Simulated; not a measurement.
`[OH][Ge]1([OH])[CH2][CH2]1` → 2 C• + Ge• + 6 H• + 2 O•  (atomization)

Program: an electronic-structure code. Geometries: PBE0-D4/def2-TZVP. ΔE: electronic, gas phase. CCSD(T)/CBS adds triple-zeta CCSD(T) − MP2 to the extrapolated MP2 energy (def2 sets, frozen cores). This one scheme is used for every species, atoms too. Open shells (•) are unrestricted, without spin–orbit coupling. Spin–orbit coupling would lower the free atoms: a little for C, O; clearly for Ge. Bonds to Ge are less sure, by a few kJ/mol each and by 10 to 20 or more in all where they break to atoms, as the def2 sets lack core-valence functions. Scalar relativity is left out up to krypton. One conformer a species, not always the lowest.

```tsv
species	CCSD(T)/CBS(def2) energy (Eh)
`[OH][Ge]1([OH])[CH2][CH2]1`	-2306.17658
C•	-37.79194
Ge•	-2076.01830
H•	-0.50000
O•	-75.00631
```

Q: Work out ΔE.

A: ΔE = 6 × (-0.50000) + 2 × (-37.79194) + 2 × (-75.00631) + (-2076.01830) − (-2306.17658) = 1.56178 Eh = +4100.5 kJ/mol.

Largest T1 diagnostic among the species: 0.011.

The D4 term adds +33.3 kJ/mol with B3LYP and +17.4 kJ/mol with PBE0; it sums over pairs of atoms, weighted by their polarisabilities, and B3LYP, whose exchange is more repulsive, gets the larger term. From PBE to PBE0 (25 % exact exchange), in def2-TZVPP and without D4, ΔE moves by −92.3 kJ/mol: exact exchange takes away binding that semilocal exchange gives to molecules.

B3LYP here is the variant with VWN-RPA as its local correlation; programs differ in this.

For atomizations the MP2-based limit and the directly extrapolated one differ by several kJ/mol either way, and by 10 to 25 for some Ge, Se and Sn compounds, so smaller differences from it don't rank the levels.

Wall times of runs on species here (11 atoms): PBE0-D4/def2-TZVPP single point, 3.4 s; PBE0-D4/def2-TZVP relaxation, 73 s; CCSD(T)/def2-TZVPP single point, 4.9 min. They ran on 4 threads of Arm Neoverse V1. The hosts were shared with other jobs. The program was a development build.
